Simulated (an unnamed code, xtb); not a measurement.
One start relaxed at several levels (xtb for GFN2-xTB, else the unnamed code in def2-TZVP; the unnamed code runs restricted): C2H11NSi2, drawn as CC(N)([SiH3])[SiH3].

```xyz
16

C     -1.4633     0.0641    -0.4424
Si     1.1675     0.7326    -1.1450
Si     0.5006    -1.5583     0.7293
N     -0.0237     1.0684     1.2974
C     -0.0528     0.1461     0.1597
H     -1.7943     1.0649    -0.7940
H     -1.4840    -0.6361    -1.3056
H     -2.1901    -0.2942     0.3180
H      0.7730     2.0672    -1.6193
H      1.1691    -0.2059    -2.2774
H      2.5162     0.8016    -0.5627
H     -0.4278    -2.0569     1.7547
H      0.5059    -2.4836    -0.4139
H      1.8540    -1.4726     1.2979
H     -0.7096     0.7475     2.0200
H     -0.3405     2.0151     0.9831
```
Charge 0, spin multiplicity 1.

Bonds are judged by distance (1.2 times the sum of covalent radii, 1.32 for bridging hydrogen, 1.5 where pieces are held stiffly; atoms across a flat four-ring of two O, N, S or halogen bridges, and doubly bridged s-block atoms, are not joined).

```
level     first stationary point  lowering from it (kcal/mol)  final structure  point group  C–C bonds (Å)  C–N bonds (Å)  C–Si bonds (Å)  lowest mode (cm⁻¹)  rough cost (core-s, shared machine)
--------  ----------------------  ---------------------------  ---------------  -----------  -------------  -------------  --------------  ------------------  -----------------------------------
GFN2-xTB                 minimum                          0.0       same bonds           Cs          1.534          1.469           1.914                 127                                    -
PBE                      minimum                          0.0       same bonds           Cs          1.544          1.479           1.907                 122                                  400
PBE0                     minimum                          0.0       same bonds           Cs          1.534            ___             ___                 ___                                  400
```

Estimate the withheld PBE0 entries.


- PBE0, C–N bonds (Å): 1.467
- PBE0, C–Si bonds (Å): 1.893
- PBE0, lowest mode (cm⁻¹): 124

GFN2-xTB: Another start of this set ends 39.0 kcal/mol lower at this level (C[SiH2]N[SiH2]C; C1).
PBE: Another start of this set ends 56.7 kcal/mol lower at this level (C[SiH2]N[SiH2]C; C1).
PBE0: Another start of this set ends 58.7 kcal/mol lower at this level (C[SiH2]N[SiH2]C; C1).
